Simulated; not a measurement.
Reaction (ligand exchange at a Y–N bond): `C[O][Y]([NH2])[Cl]` + CH₃OH → `C[O][Y]([Cl])[O]C` + NH₃

Isolated molecules relaxed with PBE0-D4/def2-TZVP; ΔE leaves out vibrations. CBS: MP2 limit from def2 TZ/QZ plus the TZ coupled-cluster correction, frozen cores. This one scheme is used for every species. Functionals use def2-TZVPP. B3LYP here is the variant with VWN-RPA as its local correlation; programs differ in this. def2 core potentials past Kr. For Y outer-core shells are correlated without core-valence functions, which leaves a few kJ/mol of doubt a bond. One conformer a species, not always the lowest.

Question: Is it downhill or uphill in electronic energy at CCSD(T)/CBS, and by how much? (An estimate is asked.)

Answer: the program gave: Downhill: ΔE = -19.5 kcal/mol.

Question: What do these levels give: PBE0-D4, B3LYP-D4, ωB97X-V, LC-ωPBE, RPA@PBE/def2-TZVPP, CCSD/CBS(def2)? (An estimate is asked.)

Answer: The calculation gave: PBE0-D4 -18.9, B3LYP-D4 -19.8, ωB97X-V -19.6, LC-ωPBE -19.8, RPA@PBE/def2-TZVPP -19.0, CCSD/CBS(def2) -19.4 kcal/mol.

Largest T1 diagnostic among the species: 0.013.

Leaving LDA and LC-ωPBE aside and taking each functional with its dispersion term where it has one, the values, not all of them listed here, spread over 1.5 kcal/mol, from B97M-V to revPBE-D4. At CCSD(T), def2-SVP lies −2.8 kcal/mol from the extrapolated value and def2-TZVPP +0.0 kcal/mol.

Wall times of runs on species here (4 to 12 atoms): wB97X-V/def2-TZVPP single point (4 runs), 1.9 to 37 s each on 2 to 4 threads, plus one NVIDIA H100 GPU for one of the runs; PBE0-D4/def2-TZVP vibrational analysis (4 runs), 7.5 s to 9.1 min each on 2 to 4 threads, plus one NVIDIA H100 GPU for one of the runs. The processor was AMD EPYC 7R13 (where recorded). Some hosts and some GPUs were shared, so the times are rough. The program was a development build.
